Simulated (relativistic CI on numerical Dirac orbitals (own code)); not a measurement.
**Line list: Forbidden lines, Ts71+**

Calculated at this level of theory: Dirac-Coulomb-Breit CI, KLI orbitals optimised for each configuration, model QED, unscaled Slater integrals (own radial code, finite nucleus).

Configuration list (outside the closed core [Ar] 3d10): 4s2.4p6.4d10, 4s2.4p6.4d9.4f, 4s2.4p5.4d10.4f, 4s2.4p6.4d9.5s, 4s.4p6.4d10.4f, 4s2.4p6.4d9.5p, 4s2.4p6.4d9.5d, 4s2.4p5.4d10.5s, 4p6.4d10.4f2, 4p6.4d9.4f3, 4p5.4d10.4f3, 4p6.4d9.4f2.5s, 4p6.4d9.4f2.5p, 4p6.4d9.4f2.5d. Double excitations out of closed p, d and f shells are left out; levels of such configurations are missing from the list, as are those of other unlisted configurations, and high levels can miss mixing partners. These lack a partner that the ground configuration has and come out too high: 4s2.4p5.4d10.5s.

```
λ vac (Å)                      Lower                      Upper  Type   A (s⁻¹)  E lower (eV)  E upper (eV)
   2.5857   4s2.4p6.4d9.4f 3H°_5 [4]    4p6.4d9.4f3 3H°_5 [101]    E2  8.64e+06        413.66       5208.65
   2.5874   4s2.4p6.4d9.4f 3F°_3 [6]    4p6.4d9.4f3 3G°_4 [104]    E2  6.77e+06        421.26       5213.03
   2.5879   4s2.4p6.4d9.4f 3G°_4 [7]    4p6.4d9.4f3 3G°_4 [104]    E2  9.15e+06        422.17       5213.03
   2.5893   4s2.4p6.4d9.4f 3H°_6 [8]    4p6.4d9.4f3 1L°_8 [138]    E2  4.81e+06        469.45       5257.72
   2.5906   4s2.4p6.4d9.4f 3D°_2 [5]     4p6.4d9.4f3 3P°_0 [99]    E2  1.32e+07        416.10       5202.05
   2.5924   4s2.4p6.4d9.4f 3H°_6 [8]    4p6.4d9.4f3 3L°_8 [130]    E2  7.58e+06        469.45       5252.02
   2.5971   4s2.4p6.4d9.4f 3H°_5 [4]     4p6.4d9.4f3 3K°_6 [94]    E2  2.51e+06        413.66       5187.54
   2.5972   4s2.4p6.4d9.4f 3H°_5 [4]     4p6.4d9.4f3 3L°_7 [93]    E2  1.04e+07        413.66       5187.34
   2.5987   4s2.4p6.4d9.4f 3H°_6 [8]    4p6.4d9.4f3 5L°_8 [107]    E2  2.59e+06        469.45       5240.46
   2.6018   4s2.4p6.4d9.4f 3G°_4 [7]     4p6.4d9.4f3 3K°_6 [94]    E2  8.23e+06        422.17       5187.54
   8.1531      4s2.4p6.4d10 1S_0 [1]   4s2.4p6.4d9.5s 3D_2 [35]    E2  1.11e+10          0.00       1520.70
   9.2921      4s2.4p6.4d10 1S_0 [1]   4s2.4p6.4d9.5s 1D_2 [31]    E2  1.09e+10          0.00       1334.29
   11.894  4s2.4p6.4d9.4f 3H°_4 [14]  4s2.4p6.4d9.5p 3F°_2 [36]    E2  2.41e+09        598.00       1640.45
   11.913   4s2.4p6.4d9.4f 3H°_5 [4]  4s2.4p6.4d9.5p 3F°_3 [33]    E2  2.09e+09        413.66       1454.39
   26.272      4s2.4p6.4d10 1S_0 [1]   4s2.4p6.4d9.4f 1D°_2 [9]    M2  9.17e+05          0.00        471.92
   63.118   4s2.4p6.4d9.4f 3D°_2 [5]  4s2.4p6.4d9.4f 3G°_3 [16]    M1  3.02e+06        416.10        612.53
   63.742   4s2.4p6.4d9.4f 1D°_2 [9]  4s2.4p6.4d9.4f 3F°_3 [20]    M1  1.07e+07        471.92        666.43
   63.811   4s2.4p6.4d9.4f 3P°_1 [3]  4s2.4p6.4d9.4f 3F°_2 [15]    M1  6.56e+06        408.43        602.73
   64.820   4s2.4p6.4d9.4f 3F°_3 [6]  4s2.4p6.4d9.4f 3G°_3 [16]    M1  1.61e+07        421.26        612.53
   64.903   4s2.4p6.4d9.4f 3H°_6 [8]  4s2.4p6.4d9.4f 3H°_5 [19]    M1  4.37e+07        469.45        660.48
   65.133   4s2.4p6.4d9.4f 3G°_4 [7]  4s2.4p6.4d9.4f 3G°_3 [16]    M1  3.53e+07        422.17        612.53
   65.653  4s2.4p6.4d9.4f 3F°_4 [10]  4s2.4p6.4d9.4f 3G°_4 [21]    M1  1.80e+07        479.65        668.49
   66.378  4s2.4p6.4d9.4f 3F°_4 [10]  4s2.4p6.4d9.4f 3F°_3 [20]    M1  2.13e+07        479.65        666.43
   66.431   4s2.4p6.4d9.4f 3D°_2 [5]  4s2.4p6.4d9.4f 3F°_2 [15]    M1  2.10e+07        416.10        602.73
   66.801  4s2.4p6.4d9.4f 3G°_5 [11]  4s2.4p6.4d9.4f 3G°_4 [21]    M1  3.12e+07        482.89        668.49
   67.088   4s2.4p6.4d9.5s 1D_2 [31]   4s2.4p6.4d9.5s 3D_1 [34]    M1  5.38e+07       1334.29       1519.10
   67.259   4s2.4p6.4d9.4f 3H°_5 [4]  4s2.4p6.4d9.4f 3H°_4 [14]    M1  4.25e+07        413.66        598.00
   67.269  4s2.4p6.4d9.4f 3D°_3 [12]  4s2.4p6.4d9.4f 3G°_4 [21]    M1  4.58e+06        484.18        668.49
   67.930   4s2.4p6.4d9.4f 1D°_2 [9]  4s2.4p6.4d9.4f 3P°_2 [18]    M1  2.13e+07        471.92        654.44
   68.030  4s2.4p6.4d9.4f 3D°_3 [12]  4s2.4p6.4d9.4f 3F°_3 [20]    M1  2.17e+07        484.18        666.43
   68.320   4s2.4p6.4d9.4f 3F°_3 [6]  4s2.4p6.4d9.4f 3F°_2 [15]    M1  2.46e+07        421.26        602.73
   68.563  4s2.4p6.4d9.4f 3F°_4 [10]  4s2.4p6.4d9.4f 3H°_5 [19]    M1  1.40e+06        479.65        660.48
   69.816  4s2.4p6.4d9.4f 3G°_5 [11]  4s2.4p6.4d9.4f 3H°_5 [19]    M1  9.41e+06        482.89        660.48
   70.514   4s2.4p6.4d9.4f 3G°_4 [7]  4s2.4p6.4d9.4f 3H°_4 [14]    M1  8.23e+06        422.17        598.00
   72.821  4s2.4p6.4d9.4f 3D°_3 [12]  4s2.4p6.4d9.4f 3P°_2 [18]    M1  9.65e+06        484.18        654.44
   84.153  4s2.4p6.4d9.4f 3D°_1 [13]  4s2.4p6.4d9.4f 3P°_2 [18]    M1  1.92e+07        507.11        654.44
   179.10   4s2.4p6.4d9.4f 3H°_5 [4]  4s2.4p6.4d9.4f 3G°_5 [11]    M1  2.47e+05        413.66        482.89
   182.10   4s2.4p6.4d9.4f 3D°_2 [5]  4s2.4p6.4d9.4f 3D°_3 [12]    M1  9.97e+05        416.10        484.18
   195.28   4s2.4p6.4d9.4f 3P°_1 [3]   4s2.4p6.4d9.4f 1D°_2 [9]    M1  7.33e+05        408.43        471.92
   197.03   4s2.4p6.4d9.4f 3F°_3 [6]  4s2.4p6.4d9.4f 3D°_3 [12]    M1  6.30e+05        421.26        484.18
   198.45  4s2.4p6.4d9.4f 3H°_4 [14]  4s2.4p6.4d9.4f 3H°_5 [19]    M1  1.45e+06        598.00        660.48
   204.20   4s2.4p6.4d9.4f 3G°_4 [7]  4s2.4p6.4d9.4f 3G°_5 [11]    M1  1.16e+06        422.17        482.89
   212.34   4s2.4p6.4d9.4f 3F°_3 [6]  4s2.4p6.4d9.4f 3F°_4 [10]    M1  8.77e+05        421.26        479.65
   222.25   4s2.4p6.4d9.4f 3H°_5 [4]   4s2.4p6.4d9.4f 3H°_6 [8]    M1  1.07e+06        413.66        469.45
   233.41     4p6.4d9.4f3 3L°_7 [93]    4p6.4d9.4f3 5L°_8 [107]    M1  2.17e+06       5187.34       5240.46
```

Terms are leading LS components. Brackets give the number of a level in order of energy, since labels repeat. The list gives strong lines, with weight on those to low levels, among the lowest 200 of 2548 levels, so that lines to higher ones, which can be the strongest, are missing. Levels whose partners in the same complex of configurations lie outside the list can be far off, and so can their lines. Rates are taken at the computed energies, electric ones in the length gauge.

At this charge energies of transitions that change n are usually good to better than 1 %, and those within a shell (Δn = 0) to a few per cent.

LS names give the leading component of a level, which can be under half, so a name can repeat, a term be missing and a line seem to break the LS rules.

Time and hardware: the run behind this took 1.6 s on one thread of Intel Xeon 6975P-C (Granite Rapids). The host was shared with other jobs, which can slow a run.
